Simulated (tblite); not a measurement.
C4H12N2Sb (SMILES C[N](C)[Sb][N](C)C), doublet, geometry from GFN2-xTB (the spin is typed, not shown lowest); GFN1-xTB (tblite 0.6.0).

Input for tblite:
```
$ tblite run mol.xyz --method gfn1 --charge 0 --spin 1 --guess eeq --json tblite.json --no-restart

# file mol.xyz
19

Sb     0.23764680    -0.09261147     0.77843802
N     -0.52305611     1.56822298    -0.16899013
C     -0.73621053     1.60312201    -1.58608888
C     -0.18680246     2.84829050     0.38618458
H     -1.57698239     2.26545250    -1.81429636
H      0.14248226     1.97216852    -2.13270682
H     -0.97408735     0.59766838    -1.92268459
H      0.72834947     3.26937282    -0.05140883
H     -1.00165608     3.55544295     0.20457249
H     -0.04366713     2.75342243     1.46142684
N     -0.20021421    -1.32754175    -0.84810534
C     -0.78307819    -2.59928286    -0.49728625
C      0.87981648    -1.50517900    -1.79027345
H     -1.21864367    -3.05064239    -1.39312358
H     -0.05339321    -3.31042188    -0.08556942
H     -1.57529242    -2.44540605     0.23285111
H      1.65872818    -2.18868820    -1.42397002
H      0.48088329    -1.92113436    -2.72027085
H      1.33383221    -0.54052244    -2.01070625
```

It wrote (shortened):

```
xTB calculator
 | screened Coulomb repulsion
 | Coulomb electrostatics
 |  * isotropic Klopman-Ohno-Mataga-Nishimoto electrostatics
 |  * onsite third-order electrostatics
 | DFT-D3(BJ) dispersion correction

halogen bonding energy    0.0000000000000E+00 Eh
repulsion energy          2.4473785252320E-01 Eh
dispersion energy        -8.4393191870332E-03 Eh
number of electrons       4.3000000000000E+01 e
integral cutoff           4.0000000000000E+01 bohr

------------------------------------------------------------
  cycle        total energy    energy error   density error
------------------------------------------------------------
      1     -23.72537530527  -2.3961674E+01   4.8163585E-01
      2     -23.74491619992  -1.9540895E-02   3.1051567E-01
      3     -23.44570257209   2.9921363E-01   2.3754249E-01
      4     -23.75700036443  -3.1129779E-01   3.8168567E-02
      5     -23.76150159042  -4.5012260E-03   7.5028995E-03
      6     -23.76174981689  -2.4822647E-04   9.7290883E-04
      7     -23.76175184769  -2.0308036E-06   2.9564678E-04
      8     -23.76175205382  -2.0612183E-07   1.4867751E-04
      9     -23.76175212356  -6.9748225E-08   2.6426911E-05
     10     -23.76175212412  -5.5507243E-10   6.0495328E-06
------------------------------------------------------------

electronic energy        -2.3998050657455E+01 Eh
total energy             -2.3761752124119E+01 Eh

Post processing:
 | Mayer-Wiberg bond orders

[Info] JSON dump of results written to 'tblite.json'
```
